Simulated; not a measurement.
The numbers below are computed, except where a source is named.
Task: Fm II, 99 electrons, occupied as [Hg] 5f12 6p5.5 7s1 6d0.5 (fractional occupations, a model configuration). Level of theory: Dirac Kohn-Sham, PBE, spin-unpolarised, spherical densities, finite nucleus; open shells are shared between the two j in proportion to 2j + 1; Fermi nuclear charge, rms radius 5.89 fm (estimated from 0.836 A^(1/3) + 0.57 fm) (a radial shooting solver on a logarithmic mesh with Libxc functionals). Some entries of the table are withheld. Estimate them.

| orbital | occ. | eigenvalue (eV) | <r^2> (bohr^2) | r(max) (bohr) |
|---|---|---|---|---|
| 1s1/2 | 2 | -142145.5 | 0.0002052 | (1) |
| 2s1/2 | 2 | -27434.05 | 0.002977 | 0.04254 |
| 2p1/2 | 2 | -26574.16 | 0.002004 | 0.02952 |
| 2p3/2 | 4 | -20727.95 | 0.003160 | 0.03955 |
| 3s1/2 | 2 | -7109.064 | 0.01934 | 0.1207 |
| 3p1/2 | 2 | -6706.059 | 0.01719 | 0.1110 |
| 3p3/2 | 4 | -5329.878 | 0.02321 | 0.1307 |
| 3d3/2 | 4 | (2) | 0.01722 | (3) |
| 3d5/2 | 6 | (4) | 0.01880 | (5) |
| 4s1/2 | 2 | -1900.318 | 0.08818 | 0.2676 |
| 4p1/2 | 2 | (6) | 0.08689 | 0.2626 |
| 4p3/2 | 4 | (7) | 0.1125 | 0.2998 |
| 4d3/2 | 4 | -1040.690 | 0.1095 | 0.2864 |
| 4d5/2 | 6 | -974.3593 | 0.1173 | 0.2967 |
| 4f5/2 | 6 | -582.0319 | 0.1062 | 0.2476 |
| 4f7/2 | 8 | -563.6100 | 0.1098 | 0.2520 |
| 5s1/2 | 2 | -441.7398 | (8) | 0.5444 |
| 5p1/2 | 2 | -363.7626 | 0.3838 | 0.5552 |
| 5p3/2 | 4 | -267.1123 | 0.4980 | 0.6292 |
| 5d3/2 | 4 | -152.8734 | 0.6024 | 0.6659 |
| 5d5/2 | 6 | -138.5857 | 0.6496 | 0.6891 |
| 6s1/2 | 2 | -67.8367 | 1.759 | 1.143 |
| 6p1/2 | 1.83333 | -44.6358 | 2.198 | 1.237 |
| 6p3/2 | 3.66667 | -29.8164 | 3.177 | 1.456 |
| 5f5/2 | 5.14286 | -14.3380 | 1.464 | 0.8173 |
| 5f7/2 | 6.85714 | -12.3585 | 1.596 | 0.8350 |
| 7s1/2 | 1 | -10.0430 | (9) | 2.983 |
| 6d3/2 | 0.2 | -7.3603 | 9.253 | 2.083 |
| 6d5/2 | 0.3 | -6.6792 | 10.67 | 2.235 |
| 7p1/2 | 0 | -6.3403 | 20.73 | 3.679 |
| 7p3/2 | 0 | -5.1413 | 28.26 | 4.379 |

Result: 
(1) 1s1/2 r(max) (bohr): 0.006922
(2) 3d3/2 eigenvalue (eV): -4694.407
(3) 3d3/2 r(max) (bohr): 0.09983
(4) 3d5/2 eigenvalue (eV): -4429.957
(5) 3d5/2 r(max) (bohr): 0.1049
(6) 4p1/2 eigenvalue (eV): -1711.969
(7) 4p3/2 eigenvalue (eV): -1338.413
(8) 5s1/2 <r^2> (bohr^2): 0.3605
(9) 7s1/2 <r^2> (bohr^2): 13.26

Time and hardware: the calculation behind this needed 0.27 s on one thread (processor not recorded).
